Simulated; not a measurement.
Lr3+, configuration [Rn] 5f12 7p2 (not the ground configuration). All-electron calculation, Dirac Kohn-Sham, LDA (Slater exchange, Perdew-Wang correlation), spin-unpolarised, spherical densities, finite nucleus; open shells fill j = l - 1/2 first; Fermi nuclear charge, rms radius 5.95 fm (estimated from 0.836 A^(1/3) + 0.57 fm). Program: a radial shooting solver on a logarithmic mesh with Libxc functionals.

Spin-orbit splittings of the eigenvalues, e(l+1/2) - e(l-1/2), with zeta = 2 splitting/(2l+1) and mean radii in bohr:

[
 {"shell": "2p", "occ.": "6", "splitting (eV)": "6823", "zeta (eV)": "4548", "<r> j=l-1/2": "0.03734", "<r> j=l+1/2": "0.04919"},
 {"shell": "3p", "occ.": "6", "splitting (eV)": "1617", "zeta (eV)": "1078", "<r> j=l-1/2": "0.1150", "<r> j=l+1/2": "0.1361"},
 {"shell": "3d", "occ.": "10", "splitting (eV)": "303.4", "zeta (eV)": "121.4", "<r> j=l-1/2": "0.1165", "<r> j=l+1/2": "0.1225"},
 {"shell": "4p", "occ.": "6", "splitting (eV)": "445.2", "zeta (eV)": "296.8", "<r> j=l-1/2": "0.2621", "<r> j=l+1/2": "0.3020"},
 {"shell": "4d", "occ.": "10", "splitting (eV)": "77.59", "zeta (eV)": "31.04", "<r> j=l-1/2": "0.2948", "<r> j=l+1/2": "0.3060"},
 {"shell": "4f", "occ.": "14", "splitting (eV)": "21.94", "zeta (eV)": "6.269", "<r> j=l-1/2": "0.2873", "<r> j=l+1/2": "0.2926"},
 {"shell": "5p", "occ.": "6", "splitting (eV)": "119.4", "zeta (eV)": "79.57", "<r> j=l-1/2": "0.5489", "<r> j=l+1/2": "0.6316"},
 {"shell": "5d", "occ.": "10", "splitting (eV)": "17.58", "zeta (eV)": "7.033", "<r> j=l-1/2": "0.6835", "<r> j=l+1/2": "0.7108"},
 {"shell": "5f", "occ.": "12", "splitting (eV)": "2.916", "zeta (eV)": "0.8331", "<r> j=l-1/2": "0.9213", "<r> j=l+1/2": "0.9455"},
 {"shell": "6p", "occ.": "6", "splitting (eV)": "21.06", "zeta (eV)": "14.04", "<r> j=l-1/2": "1.252", "<r> j=l+1/2": "1.484"},
 {"shell": "7p", "occ.": "2", "splitting (eV)": "3.635", "zeta (eV)": "2.423", "<r> j=l-1/2": "2.979", "<r> j=l+1/2": "3.400"}
]

Run time: the calculation behind this took 0.3 s of wall time on one thread (processor not recorded).
